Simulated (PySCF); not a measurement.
## Cost of excited-state runs on `C1(=C\Cl)/C[C@@H](Cl)[Si@H]1Cl`, C4H5Cl3Si

Cartesian coordinates in Å; atom numbers follow the order of the lines, from 1:
```xyz
13

Cl    3.1627    1.0761    0.2872
C     2.0821   -0.2414    0.0600
C     0.7744   -0.0653   -0.0189
C    -0.2953   -1.1148   -0.2210
C    -1.5248   -0.1870   -0.2333
Cl   -2.6950   -0.5745    1.0601
Si   -0.4308    1.3926    0.0505
Cl   -0.6584    2.3318    1.7930
H     2.5771   -1.2002   -0.0062
H    -0.1745   -1.6630   -1.1550
H    -0.3257   -1.8352    0.5958
H    -2.0891   -0.2432   -1.1616
H    -0.4069    2.3245   -1.0683
```

PySCF with density fitting, on 1 thread of an Arm Neoverse V1, shared host. Command: `OMP_NUM_THREADS=1 python excited_run.py task.json out`

(1) How long does this run take, and how much memory?
- circular dichroism and optical rotation, CAM-B3LYP/aug-cc-pVDZ; 16 states; writes grids

Answers

(1) 
```tsv
run	level	basis functions	wall time	peak memory (GiB)
circular dichroism and optical rotation	CAM-B3LYP/aug-cc-pVDZ	245	3.9 min	1.2
```
Times from a shared host are rough.
